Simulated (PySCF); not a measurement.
**AtO⁺: from constants to spectrum**

r²SCAN constants of AtO⁺, ³Σ⁻ (triplet), unpaired electrons π ↑↑ (At cc-pVDZ-PP with ECP60, O cc-pVDZ; scalar-relativistic core potentials (PySCF 2.14); masses 209.9871 and 15.9949 u):

```
ωe              : 712.6 cm⁻¹
ωexe            : 3.31 cm⁻¹
Be              : 0.29528 cm⁻¹
αe              : 0.00173 cm⁻¹
D (centrifugal) : 2.03e-07 cm⁻¹
```

(1) Give the vibrational terms G(v) and spacings up to v = 6.

Spin–orbit coupling is left out, which matters for elements this heavy, above all for dissociation energies. The state was picked by a PBE0 search and need not be the measured ground state.

Answers

(1) G(v) = ωe(v+½) − ωexe(v+½)².

```json
{"v": "0", "G(v) (cm⁻¹)": "355.5", "G(v) − G(v−1)": "", "Bv (cm⁻¹)": "0.2944"}
{"v": "1", "G(v) (cm⁻¹)": "1061.5", "G(v) − G(v−1)": "706.0", "Bv (cm⁻¹)": "0.2927"}
{"v": "2", "G(v) (cm⁻¹)": "1760.8", "G(v) − G(v−1)": "699.4", "Bv (cm⁻¹)": "0.2910"}
{"v": "3", "G(v) (cm⁻¹)": "2453.6", "G(v) − G(v−1)": "692.7", "Bv (cm⁻¹)": "0.2892"}
{"v": "4", "G(v) (cm⁻¹)": "3139.7", "G(v) − G(v−1)": "686.1", "Bv (cm⁻¹)": "0.2875"}
{"v": "5", "G(v) (cm⁻¹)": "3819.2", "G(v) − G(v−1)": "679.5", "Bv (cm⁻¹)": "0.2858"}
{"v": "6", "G(v) (cm⁻¹)": "4492.1", "G(v) − G(v−1)": "672.9", "Bv (cm⁻¹)": "0.2840"}
```
